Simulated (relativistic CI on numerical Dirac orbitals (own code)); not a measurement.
Computed by Dirac-Coulomb-Breit CI, KLI orbitals optimised for each configuration, a model potential for QED, unscaled Slater integrals (own radial code, finite nucleus).

Configuration list (outside the closed core 1s2): 2s², 2s2p, 2p², 2p3s, 2p3p, 2s3s, 2s3p, 2s3d, 2s4s, 2s4p, 2s4d, 2s4f, 2s5s, 2s5p, 3s², 2s5d, 2s5f, 2s5g, 3s3p, 3p². Levels of other configurations are missing.

At this charge energies of transitions that change n are usually good to better than 1 %, and those within a shell (Δn = 0) to a few per cent.

Outline of the computed level scheme of Db CII. Lowest level of each configuration: 2s² ¹S0 at 0.0 eV; 2s2p ³P°0 at 316.7 eV; 2p² ³P0 at 873.0 eV; 2s3s ³S1 at 26309.7 eV; 2s3p ³P°1 at 26444.3 eV; 2p3s ³P°0 at 26686.3 eV; 2p3p ³D1 at 26754.6 eV; 2s3d ³D1 at 28901.6 eV; 2s4s ³S1 at 35103.5 eV.

Some strong electric-dipole decays among the lowest 33 levels: 2s3d ³D2 → 2s2p ³P°1 (7.7e+15 s⁻¹); 2s3d ³D3 → 2s2p ³P°2 (7.0e+15 s⁻¹); 2s3d ¹D2 → 2s2p ¹P°1 (6.3e+15 s⁻¹); 2s3d ³D1 → 2s2p ³P°0 (5.0e+15 s⁻¹); 2p3p ³P0 → 2s2p ³P°1 (4.3e+15 s⁻¹); 2p3p ³P1 → 2s2p ³P°2 (3.7e+15 s⁻¹); 2p3p ³D1 → 2s2p ³P°1 (2.8e+15 s⁻¹); 2s3p ³P°1 → 2s² ¹S0 (2.7e+15 s⁻¹).

LS names give the leading component of a level, which can be under half, so a name can repeat, a term be missing and a line seem to break the LS rules.

The run behind this took 0.94 s (wall time) on one thread (processor not recorded).
